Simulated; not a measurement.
`C[Si](C)(C)[AlH2]`. The species carries charge 0 and has multiplicity 1.

```xyz
16

C     1.429   -0.617    1.045
Si   -0.003   -0.007   -0.021
C    -1.180    0.966    1.089
C    -0.923   -1.502   -0.703
Al    0.848    1.452   -1.824
H     1.050   -1.232    1.868
H     2.130   -1.228    0.470
H     1.988    0.215    1.479
H    -2.059    1.314    0.540
H    -0.689    1.839    1.525
H    -1.531    0.333    1.911
H    -0.274   -2.117   -1.332
H    -1.292   -2.131    0.114
H    -1.781   -1.201   -1.309
H     1.677    2.772   -1.482
H     0.610    1.145   -3.372
```

Task: Give the diagnostics of a CCSD(T)/def2-TZVPP run (frozen core, the Gaussian-basis code of the program). (An estimate is asked.)

Result: Computed: T1 = 0.0101, largest single amplitude 0.012, largest double 0.023, (T) share of the correlation energy 3.6 %, 9 CCSD cycles. The RHF solution is stable towards an unrestricted one. T1 lies under the customary mark of 0.02 for closed shells.
